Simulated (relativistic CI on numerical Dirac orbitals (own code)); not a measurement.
## Charge states of plutonium

Method of calculation: Dirac-Coulomb-Breit CI, orbitals from a KLI potential per configuration, model QED, valence Slater integrals scaled by 0.9 (own radial code, finite nucleus).

Each species is treated in one configuration, given outside its closed core. Radial values are for the open shell of highest l, unscaled and averaged over j; ζ includes the Breit term. Labels give the leading LS character, summed over repeated terms.

```csv
Ion,Configuration,Its lowest level,LS weight (%),ζ (cm⁻¹),Next level,E (cm⁻¹),F² (cm⁻¹),F⁴ (cm⁻¹)
Pu⁴⁹⁺,4d9,2D_5/2,100,197000,2D_3/2,493380,,
Pu⁵⁰⁺,4d8,3F_4,84,199600,J = 2 (mixed),36440,326700,222500
Pu⁵¹⁺,4d7,4F_9/2,54,202200,J = 3/2 (mixed),52659,328400,223700
Pu⁵²⁺,4d6,J = 4 (mixed),42,204900,J = 2 (mixed),33635,330100,224900
Pu⁵³⁺,4d5,J = 5/2 (mixed),27,207600,J = 5/2 (mixed),457810,331800,226100
Pu⁵⁴⁺,4d4,3P_0,61,210300,5D_1,483640,333500,227300
Pu⁵⁵⁺,4d3,J = 3/2 (mixed),42,213000,4F_5/2,492460,335200,228500
Pu⁵⁶⁺,4d2,3F_2,71,215700,3P_0,96749,336800,229600
Pu⁵⁷⁺,4d,2D_3/2,100,218500,2D_5/2,547470,,
Pu⁵⁸⁺,3d10.4s2.4p6,1S_0,100,,,,,
Pu⁵⁹⁺,3d10.4s2.4p5,2P°_3/2,100,1.843e+06,2P°_1/2,2.7654e+06,,
Pu⁶⁰⁺,3d10.4s2.4p4,3P_2,68,1.861e+06,1S_0,97725,344400,
Pu⁶¹⁺,3d10.4s2.4p3,J = 3/2 (mixed),49,1.879e+06,4S°_3/2,2.746e+06,345700,
Pu⁶²⁺,3d10.4s2.4p2,3P_0,68,1.898e+06,3P_1,2.7839e+06,346900,
Pu⁶³⁺,3d10.4s2.4p,2P°_1/2,100,1.916e+06,2P°_3/2,2.8749e+06,,
Pu⁶⁴⁺,3d10.4s2,1S_0,100,,,,,
Pu⁶⁵⁺,3d10.4s,2S_1/2,100,,,,,
Pu⁶⁶⁺,3d10,1S_0,100,,,,,
Pu⁶⁷⁺,3d9,2D_5/2,100,675600,2D_3/2,1.6926e+06,,
Pu⁶⁸⁺,3d8,3F_4,83,685400,J = 2 (mixed),98384,793500,512200
Pu⁶⁹⁺,3d7,4F_9/2,52,695200,J = 3/2 (mixed),144330,798800,515800
Pu⁷⁰⁺,3d6,J = 4 (mixed),43,705200,J = 2 (mixed),93805,804000,519400
Pu⁷¹⁺,3d5,J = 5/2 (mixed),28,715300,J = 5/2 (mixed),1.6457e+06,809300,523000
Pu⁷²⁺,3d4,?,?,?,?,?,?,?
```

Q: Fill in the row of Pu⁷²⁺.

A: Its lowest level 3P_0; LS weight (%) 62; ζ (cm⁻¹) 725500; Next level 5D_1; E (cm⁻¹) 1.7155e+06; F² (cm⁻¹) 814500; F⁴ (cm⁻¹) 526500.

Time and hardware: 24 timed runs behind this took 0.06 to 0.15 s of wall time each (median 0.08 s), on one thread (processor not recorded).
